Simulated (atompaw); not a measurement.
## Cutoff test, Ac, PAW (atompaw)

- Element: Ac
- Generator: atompaw 4.2.0.5
- Type: PAW
- Functional: PBE
- Relativity: scalar-relativistic
- Frozen core: [Xe] 4f14 5d10
- Valence charge: 11
- Reference configuration: 6s2 6p6 6d1 7s2 7p0
- Partial waves: 6s (bound): rc 1.90 bohr; 7s (bound): rc 3.00 bohr; 6p (bound): rc 2.65 bohr; 7p (bound, empty): rc 3.00 bohr; 6d (bound): rc 3.00 bohr; 6d channel at 0.15 Ry: rc 3.00 bohr; 5f channel at 0.1 Ry: rc 3.00 bohr
- Local potential: troulliermartins scheme with l = 4 at 0.5 Ry, radius 2.60 bohr
- Core correction: smooth core density matched at 2.40 bohr
- Augmentation charge: gaussian compensation charge, radius 2.60 bohr; PAW radius 3.00 bohr; waves and projectors: custom polynom vanderbiltortho

The pseudo-atom Hamiltonian at the reference potential is diagonalised in spherical Bessel functions j_l(qr) that vanish at 20 bohr, with q² up to the cutoff. All-electron valence levels (Ry): 6s -2.9832, 7s -0.2900, 6p -1.4789, 7p -0.0870, 6d -0.1655.

Problem. How do the lowest levels (Ry) of each channel move with the cutoff, and are there ghosts?

Solution.

```tsv
cutoff (Ry)	s #1	s #2	s #3	p #1	p #2	d #1	d #2	f #1	Σ f·Δε (mRy)
8	-2.9592	-0.2898	-0.0015	-1.4743	-0.0868	-0.1651	0.0451	0.0478	76.1
10	-2.9665	-0.2899	-0.0015	-1.4783	-0.0869	-0.1654	0.0451	0.0236	36.9
12	-2.9745	-0.2899	-0.0015	-1.4785	-0.0869	-0.1654	0.0451	0.0139	19.9
15	-2.9799	-0.2899	-0.0015	-1.4787	-0.0870	-0.1655	0.0451	0.0112	7.8
18	-2.9825	-0.2899	-0.0015	-1.4788	-0.0870	-0.1655	0.0451	0.0112	1.7
21	-2.9827	-0.2900	-0.0015	-1.4789	-0.0870	-0.1655	0.0451	0.0112	1.2
25	-2.9827	-0.2900	-0.0015	-1.4789	-0.0870	-0.1655	0.0451	0.0112	1.1
30	-2.9829	-0.2900	-0.0015	-1.4789	-0.0870	-0.1655	0.0451	0.0111	0.5
35	-2.9831	-0.2900	-0.0015	-1.4789	-0.0870	-0.1655	0.0451	0.0111	0.1
40	-2.9831	-0.2900	-0.0015	-1.4789	-0.0870	-0.1655	0.0451	0.0111	0.1
400	-2.9832	-0.2900	-0.0015	-1.4789	-0.0870	-0.1655	0.0451	0.0111	0.0
```

Result: no extra level below or beside the all-electron valence levels (s, p, d, f tested); 10 mRy is reached at 15 Ry and 1 mRy at 30 Ry.

Time and hardware: the atompaw run behind this took 18 s on one thread (processor not recorded).
